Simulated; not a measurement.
C$_{4}$H$_{10}$O, charge -1, doublet, at the geometry of the source list (a state made from the parent by changing its charge; the spin is typed, not shown lowest) (a gas-phase anion, which may not be bound at this level). Base run: the program with MP2/STO-3G.

The input:
Input:
```yaml
crystal:
  periodic: [false, false, false]
  atoms:
    - {symbol: C, position_ang: [-0.18130000, -1.37170000, -0.41920000]}
    - {symbol: C, position_ang: [-0.10280000, 0.01340000, 0.23370000]}
    - {symbol: C, position_ang: [-0.60290000, 1.08240000, -0.74510000]}
    - {symbol: C, position_ang: [1.33050000, 0.31720000, 0.66730000]}
    - {symbol: O, position_ang: [-0.88430000, 0.03680000, 1.42120000]}
    - {symbol: H, position_ang: [0.45550000, -1.41280000, -1.29840000]}
    - {symbol: H, position_ang: [0.14380000, -2.13220000, 0.28630000]}
    - {symbol: H, position_ang: [-1.20370000, -1.59450000, -0.72170000]}
    - {symbol: H, position_ang: [-0.57640000, 2.06000000, -0.27040000]}
    - {symbol: H, position_ang: [0.02290000, 1.10570000, -1.63280000]}
    - {symbol: H, position_ang: [-1.62760000, 0.87300000, -1.04940000]}
    - {symbol: H, position_ang: [1.99610000, 0.31760000, -0.19060000]}
    - {symbol: H, position_ang: [1.66290000, -0.43240000, 1.37960000]}
    - {symbol: H, position_ang: [1.36720000, 1.28890000, 1.15100000]}
    - {symbol: H, position_ang: [-1.79980000, -0.15130000, 1.18840000]}
basis:
  gaussian:
    orbitals: STO-3G
total_charge: -1
magnetization: {spin_polarized: true, initial_magnetization: 1}
correlation: {method: mp2}
```

Variants of this job, named by their change:

```
change                                                             ΔE vs base (kcal/mol)  MP2 correlation (Eh)  basis functions
-----------------------------------------------------------------  ---------------------  --------------------  ---------------
base                                                                               0.000              -0.23847               35
method = ccsd                                                                     -49.03              -0.23847               35
electrons = outside_noble_gas                                                      0.000              -0.23847               35
accuracy = high                                                                   -0.020              -0.23847               35
method = ccsd_t                                                                   -51.46              -0.23847               35
method = bccd_t                                                                   -51.43              -0.23847               35
fitting = cc-pVTZ-JKFIT (mean field), cc-pVTZ-RIFIT (correlation)                 -0.005              -0.23846               35
method = rpa                                                                      -53.64                     -               35
lower_state_search = off                                                           0.000              -0.23847               35
method = bccd                                                                     -48.76              -0.23847               35
```

A gas-phase anion may not be bound at this level; its values then depend on the basis.
